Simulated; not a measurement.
The numbers below are computed, except where a source is named.
Initial-state core-level shifts of neutral meitnerium when its valence configuration changes from [Rn] 5f14 6d7 7s2. Code: a radial shooting solver on a logarithmic mesh with Libxc functionals. Model: Dirac Kohn-Sham, PBEsol, spin-unpolarised, spherical densities, finite nucleus; open shells fill j = l - 1/2 first; Fermi nuclear charge, rms radius 6.02 fm (estimated from 0.836 A^(1/3) + 0.57 fm). Shifts are changes of the shell-averaged eigenvalues in eV (positive: less bound); the change of the density at the nucleus, which sets a Mossbauer isomer shift, is in e/bohr^3, on a base of 2.67e+07.

| valence | 3p | 3d | 5d | 6s | density at nucleus |
|---|---|---|---|---|---|
| 5f14 6d8 7s1 | +1.262 | +1.271 | +1.265 | +1.266 | -1155 |
| 5f13 6d9 7s1 | -7.264 | -7.241 | -5.681 | -2.783 | -450 |
| 5f12 6d10 7s1 | -16.036 | -15.997 | -12.684 | -6.773 | +274 |
| 5f14 6d7 7s1.5 7p0.5 | -0.639 | -0.638 | -0.639 | -0.638 | -459 |
| 5f14 6d7 7s1 7p1 | -1.250 | -1.248 | -1.251 | -1.246 | -934 |
| 5f14 6d7.5 7s1 7p0.5 | +0.019 | +0.024 | +0.019 | +0.020 | -1050 |
| 5f13 6d7.5 7s2 7p0.5 | -10.103 | -10.093 | -8.510 | -5.592 | +939 |
| 5f14 6d6 7s2 7p1 | -2.688 | -2.696 | -2.684 | -2.671 | +327 |
| 5f13.5 6d7.5 7s2 | -4.314 | -4.307 | -3.543 | -2.104 | +383 |

Time and hardware: 10 timed runs behind this took 0.19 to 0.21 s of wall time each (median 0.21 s), on one thread (processor not recorded).
